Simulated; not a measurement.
`NB(F)Cl` + CH₃OH → `COB(N)F` + HCl  (ligand exchange at a B–Cl bond)

Calculated with an electronic-structure code (gas phase, PBE0-D4/def2-TZVP geometries, no zero-point term in ΔE). CCSD(T)/CBS adds triple-zeta CCSD(T) − MP2 to the extrapolated MP2 energy (def2 sets, frozen cores). This one scheme is used for every species. DFT in def2-TZVPP. Each species was taken in one conformer, which may not be the lowest.

| level | ΔE (eV) |
| --- | --- |
| PBE0 | -0.33 |
| SCS-MP2/def2-QZVPP | -0.39 |

What does CCSD(T)/CBS give? (Best estimate.)

The calculation gave: -0.40 eV. The listed levels differ from it by 0.07, 0.01 eV.

Largest T1 diagnostic among the species: 0.011.

In def2-TZVPP, CCSD(T) changes the Hartree–Fock value by +0.06 eV (the triples alone add +0.02 eV) and MP2 changes it by +0.10 eV. From PBE to PBE0 (25 % exact exchange), in def2-TZVPP and without D4, ΔE moves by −0.03 eV.

CCSD(T)/CBS has its own doubt, a few kJ/mol and more with outer-core shells, so smaller differences from it don't rank the levels.

Wall-clock times of runs on species here (2 to 10 atoms): PBE0-D4/def2-TZVPP single point (4 runs), 0.2 to 4.3 s each; PBE0-D4/def2-TZVP vibrational analysis (3 runs), 1.5 to 89 s each. They ran on 2 threads of AMD EPYC 7R13 (where recorded). Some hosts were shared with other jobs. The program was a development build.
